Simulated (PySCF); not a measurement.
**Finite-field polarisability of Sb²⁺ (antimony, charge +2)**

[Kr] 4d10 5s2 5p1, 2P determinant. All numbers are calculated (PySCF 2.14, scalar relativity through the core potential, in aug-cc-pwCVDZ-PP with ECP28MDF (6s5p4d1f, 48 functions)). Frozen: 4s2 4p6 4d10. Energy changes in a uniform field (μhartree):

| axis | F (au) | HF | MP2 | CCSD | CCSD(T) |
| --- | --- | --- | --- | --- | --- |
| x | 0.0034 | -97.889 | -94.693 | -93.077 | -93.025 |
| x | 0.0068 | -391.569 | -378.791 | -372.321 | -372.114 |
| y | 0.0034 | -97.280 | -94.882 | -93.282 | -93.240 |
| y | 0.0068 | -389.227 | -379.642 | -373.241 | -373.073 |

By symmetry the remaining axis equals x.

(1) Derive α along x at CCSD(T) from the two fields.

(2) And the mean polarisability at each level?

A double-zeta set is small for polarisabilities.

Answers

(1) With ΔE = −αF²/2 − γF⁴/24, α = −(16 ΔE(F) − ΔE(2F))/(6F²) = 16.09 bohr³.

(2) The components xx, yy, zz at CCSD(T) are 16.09, 16.13, 16.09, the third axis being equal by symmetry to one of the two computed. Means: HF 16.90, MP2 16.39, CCSD 16.11, CCSD(T) 16.11 bohr³.
